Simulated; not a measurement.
F7+, 2 electrons, occupied as [He]. All-electron calculation, scalar-relativistic Kohn-Sham, AM05, spin-unpolarised, spherical densities, finite nucleus; Fermi nuclear charge, rms radius 2.8976 fm. Program: a radial shooting solver on a logarithmic mesh with Libxc functionals.

Radial electron density D(r) = 4 pi r^2 rho(r):

```
   r/bohr * D(r) (the largest magnitude, 9.25, reaches the edge; | marks zero)
  0.01289 |   *
  0.01501 |     *
  0.01747 |      *
  0.02034 |        *
  0.02387 |           *
  0.02779 |              *
  0.03235 |                  *
  0.03766 |                      *
  0.04384 |                           *
  0.05104 |                                 *
  0.05942 |                                      *
  0.06917 |                                            *
  0.08053 |                                                 *
   0.0945 |                                                    *
     0.11 |                                                      *
   0.1281 |                                                     *
   0.1491 |                                                  *
   0.1736 |                                            *
   0.2021 |                                     *
   0.2352 |                            *
   0.2739 |                   *
   0.3188 |            *
   0.3741 |      *
   0.4356 |  *
   0.5071 |*
   0.5903 *
   0.6872 *
```

D(r) has 1 maximum, at r = 0.115 bohr.

The run behind this took 0.03 s of wall time on one thread of Intel Xeon Platinum 8375C. The host was shared, so the time is rough.
